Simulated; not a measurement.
Consider the ligand exchange at the Si–Cl bond: `Cl[SiH]1CN1` + H₂S → `S[SiH]1CN1` + HCl.

Computed with an electronic-structure code on PBE0-D4/def2-TZVP structures; ΔE is electronic, products minus reactants. CCSD(T)/CBS is the MP2 limit (def2-TZVPP, def2-QZVPP) plus CCSD(T) − MP2 in def2-TZVPP, frozen cores. This one scheme is used for every species. Functionals use def2-TZVPP. One conformer a species, not always the lowest.

```json
{"level": "r2SCAN-D4", "ΔE (kcal/mol)": "8.2"}
{"level": "HF/def2-SVP", "ΔE (kcal/mol)": "10.9"}
```

**Question.** What does CCSD(T)/CBS give? (Best estimate.)

**Answer.** Computed: +8.1 kcal/mol. The listed levels differ from it by 0.1, 2.8 kcal/mol.

Largest T1 diagnostic among the species: 0.012.

In def2-TZVPP, CCSD(T) changes the Hartree–Fock value by −2.6 kcal/mol (the triples alone add −0.4 kcal/mol) and MP2 changes it by −2.6 kcal/mol. From BLYP to BHLYP (50 % exact exchange), in def2-TZVPP and without D4, ΔE moves by +0.7 kcal/mol. Leaving LDA and LC-ωPBE aside and taking each functional with its dispersion term where it has one, the values, not all of them listed here, spread over 2.1 kcal/mol, from revPBE-D4 to BHLYP-D4.

CCSD(T)/CBS has its own doubt, a few kJ/mol and more with outer-core shells, so smaller differences from it don't rank the levels.

Wall times of runs on species here (2 to 9 atoms): revPBE-D4/def2-TZVPP single point (4 runs), 0.15 to 3 s each; PBE0-D4/def2-TZVP vibrational analysis (4 runs), 1.5 s to 3.2 min each. They ran on 2 threads of Intel Xeon Platinum 8259CL (where recorded). Some hosts were shared, and the program was a development build.
